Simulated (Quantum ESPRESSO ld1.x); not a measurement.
Am XXXV, configuration [Kr] 4d10 4f14 5s1. All-electron calculation, scalar-relativistic Kohn-Sham, LDA (Slater exchange, VWN5 correlation), spin-polarised, spherical densities, point nucleus; open shells are filled with parallel spins first. Program: ld1.x of Quantum ESPRESSO 7.5.

Unscreened Slater integrals over Kohn-Sham orbitals (hartree). They are taken over the spin-up orbitals.

\begin{tabular}{lr}
integral & value \\ \hline
F0(5s,5s) & 1.5675 \\
F0(5s,4f) & 1.8740 \\
G3(5s,4f) & 0.21957 \\
F0(5s,4d) & 1.8608 \\
G2(5s,4d) & 0.22871 \\
F0(5s,4p) & 1.8707 \\
G1(5s,4p) & 0.18932 \\
F0(4f,4f) & 2.8306 \\
F2(4f,4f) & 1.4822 \\
F4(4f,4f) & 0.96270 \\
F6(4f,4f) & 0.70281 \\
F0(4f,4d) & 2.7400 \\
F2(4f,4d) & 1.3670 \\
F4(4f,4d) & 0.88751 \\
G1(4f,4d) & 1.4647 \\
G3(4f,4d) & 0.98759 \\
G5(4f,4d) & 0.71863 \\
F0(4f,4p) & 2.7756 \\
F2(4f,4p) & 1.4055 \\
G2(4f,4p) & 1.1601 \\
G4(4f,4p) & 0.83686 \\
F0(4d,4d) & 2.6973 \\
F2(4d,4d) & 1.3765 \\
F4(4d,4d) & 0.93187 \\
F0(4d,4p) & 2.7278 \\
F2(4d,4p) & 1.4008 \\
G1(4d,4p) & 1.7608 \\
G3(4d,4p) & 1.1181 \\
F0(4p,4p) & 2.7652 \\
F2(4p,4p) & 1.4422 \\
\end{tabular}

The run behind this took 0.93 s of wall time on one thread (processor not recorded).
